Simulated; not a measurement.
Values are calculated unless marked as measured or tabulated.
Neutral lanthanum, configuration [Xe] 5d1 6s2. Level of theory: scalar-relativistic Kohn-Sham, r2SCAN, spin-polarised, spherical densities, finite nucleus; open shells are filled with parallel spins first (spin-orbit coupling, left out, can overturn this in heavy ions); meta-GGA in the generalised Kohn-Sham scheme; Fermi nuclear charge, rms radius 4.855 fm (a radial shooting solver on a logarithmic mesh with Libxc functionals).

X-ray form factor f0, the Fourier transform of the density (f0(0) = 57):

sin(theta)/lambda (1/angstrom),f0 (electrons)
0.05,55.397
0.1,52.018
0.15,48.522
0.2,45.217
0.25,42.093
0.3,39.226
0.4,34.396
0.5,30.515
0.6,27.223
0.8,22.022
1,18.541
1.25,15.708
1.5,13.460
2,9.521

Timing: the calculation behind this took 0.25 s of wall time on one thread (processor not recorded).
